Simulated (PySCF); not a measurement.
AcSi: one state, many levels of theory

State: quartet, about 0.1 electrons in the 5f shell (Mulliken). Set-up: Ac ANO-RCC-VDZP, Si ANO-RCC-VDZP; spin-free X2C with a Gaussian nucleus (PySCF 2.14). De refers to Ac (6d1 7s2) + Si in their high-spin ground configurations, without counterpoise correction. The functionals are run spin-unrestricted. A positive dipole means Ac(−)Si(+). Levels whose curve was spin-contaminated or gave no clean fit are not listed.

```tsv
Level	Re (Å)	ωe (cm⁻¹)	De (eV)	μ (D)	CPU s a point (SCF and correlation, without the integrals)
ROHF	3.089	228	n/a	-3.42	1.4
ROHF-MP2	2.978	251	n/a	n/a	2.6
ROHF-SCS-MP2	2.993	248	n/a	n/a	n/a
PBE	2.937	257	2.72	-3.77	5.2
PBEsol	2.914	265	2.93	-3.71	3.4
r²SCAN	2.925	261	n/a	-4.03	6.9
PBE0	2.933	257	2.57	-3.76	12
B2PLYP	2.966	249	2.34	-3.29	6.4
```

The bond length runs from 2.914 Å (PBEsol) to 3.089 Å (ROHF). De spans 2.34 eV (B2PLYP, double hybrid) to 2.93 eV (PBEsol, GGA).

Correlated steps freeze 39 core orbitals. Spin–orbit coupling is left out, which matters for elements this heavy, above all for dissociation energies. B2PLYP dipoles, levels and charges come from its SCF part alone. UHF is strongly spin-contaminated for AcSi, so the ROHF reference used there is far from stable. With d or f electrons several states lie close, and the lowest PBE0 determinant need not be the measured ground state.

The whole job (state search and all levels along the bond) took about 22 min on 2 threads of Arm Neoverse V2 (shared host), peak memory 3.4 GiB.
